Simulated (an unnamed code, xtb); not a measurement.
Ranking isomers of CH7AlSiTe

6 gas-phase structures of CH7AlSiTe, found in a search over its isomers (lower ones may exist). Each was relaxed with GFN2-xTB; where two conformers were screened, the lower at r2SCAN-D4/def2-SVP is listed:

A. `[SiH3][CH2][AlH][TeH]`, a singlet
B. `[AlH2][Te]C[SiH3]`, a singlet
C. `[CH3][AlH][Te][SiH3]`, a singlet
D. a singlet given by its coordinates
E. `C[SiH2][Te][AlH2]`, a singlet
F. a singlet given by its coordinates

F (Å):

```xyz
11

C    -0.2185   -1.3989   -1.1734
Al   -0.1590   -1.0075    0.8339
Si   -0.9169    0.2553   -1.7647
Te   -0.4536    1.7041    0.2935
H     1.2066   -1.0642    1.5840
H    -1.4688   -1.2665    1.6470
H    -0.7882   -2.2410   -1.5790
H     0.8002   -1.5111   -1.5739
H    -2.3685    0.3228   -1.9379
H    -0.3042    0.9284   -2.9144
H     1.1369    1.7732   -0.1269
```

Close contacts (Å): C1–Al2 2.05, C1–Si3 1.89, Al2–Te4 2.78, Si3–Te4 2.56, C1–H7 1.09, C1–H8 1.10, Al2–H5 1.56, Al2–H6 1.56, Si3–H9 1.46, Si3–H10 1.47, Te4–H11 1.65.

D (Å):

```xyz
11

C    -1.5182   -1.7596   -0.8667
Al    0.8345    0.9390   -1.4568
Si    0.1610   -1.0793   -0.2202
Te   -0.7921    1.5069    0.5455
H    -1.8154   -1.2195   -1.7638
H    -1.4302   -2.8087   -1.1350
H    -2.3233   -1.6716   -0.1415
H     0.2064   -1.6775    1.1460
H     0.6730    1.6323    1.3044
H     2.2615    1.5601   -1.3300
H     0.1870    1.1619   -2.8648
```

Close contacts (Å): C1–Si3 1.92, Al2–Si3 2.46, Al2–Te4 2.64, Si3–Te4 2.86, C1–H5 1.09, C1–H6 1.09, C1–H7 1.09, Al2–H10 1.56, Al2–H11 1.57, Si3–H8 1.49, Te4–H9 1.65.

Which do you expect lowest at r2SCAN-D4/def2-SVP, and how would the others follow?

Calculated order at r2SCAN-D4/def2-SVP: C (0.0), E (0.4), A (12.9), F (14.0), D (22.8), B (23.7) kcal/mol. Less than 1 kcal/mol parts C and E; D and B, so the order within those pairs means little.

Energies above the lowest of each column, in kcal/mol; the last columns are at B3LYP-D3(BJ)/def2-SVP geometries and were run for some of them only (a dash: not run or not comparable):

```json
{"structure": "C", "GFN2-xTB": "8.1", "HF/STO-3G": "0.0", "r2SCAN-D4/def2-SVP": "0.0", "B3LYP-D3(BJ)/def2-SVP": "0.0", "CCSD(T)/def2-SVP + ΔMP2/def2-TZVPP": "0.0"}
{"structure": "E", "GFN2-xTB": "0.0", "HF/STO-3G": "3.1", "r2SCAN-D4/def2-SVP": "0.4", "B3LYP-D3(BJ)/def2-SVP": "0.1", "CCSD(T)/def2-SVP + ΔMP2/def2-TZVPP": "0.1"}
{"structure": "A", "GFN2-xTB": "21.9", "HF/STO-3G": "18.0", "r2SCAN-D4/def2-SVP": "12.9", "B3LYP-D3(BJ)/def2-SVP": "12.3", "CCSD(T)/def2-SVP + ΔMP2/def2-TZVPP": "–"}
{"structure": "F", "GFN2-xTB": "14.6", "HF/STO-3G": "26.3", "r2SCAN-D4/def2-SVP": "14.0", "B3LYP-D3(BJ)/def2-SVP": "20.5", "CCSD(T)/def2-SVP + ΔMP2/def2-TZVPP": "–"}
{"structure": "D", "GFN2-xTB": "20.2", "HF/STO-3G": "45.9", "r2SCAN-D4/def2-SVP": "22.8", "B3LYP-D3(BJ)/def2-SVP": "–", "CCSD(T)/def2-SVP + ΔMP2/def2-TZVPP": "–"}
{"structure": "B", "GFN2-xTB": "18.7", "HF/STO-3G": "31.5", "r2SCAN-D4/def2-SVP": "23.7", "B3LYP-D3(BJ)/def2-SVP": "–", "CCSD(T)/def2-SVP + ΔMP2/def2-TZVPP": "–"}
```

CCSD(T)/def2-SVP + ΔMP2/def2-TZVPP has C and E within 1 kcal/mol of each other at the bottom, and every level picks one of them. Flexible structures stand in one conformer each, not always the lowest. Frequencies (B3LYP-D3(BJ)/def2-SVP) were run for C, E alone. Atoms past krypton carry core potentials in the def2 sets, without spin–orbit terms. ΔMP2 is the change of the MP2 energy from the smaller to the larger basis.

Over these structures GFN2-xTB departs from r2SCAN-D4/def2-SVP by 4.6 kcal/mol on average once a common shift is removed. The r2SCAN-D4/def2-SVP energy: about 2.1 s on a shared host (unnamed code).

Hardware for the timed runs behind this: 2 threads of Arm Neoverse V2. The machines were shared, and the unnamed code was a development build.
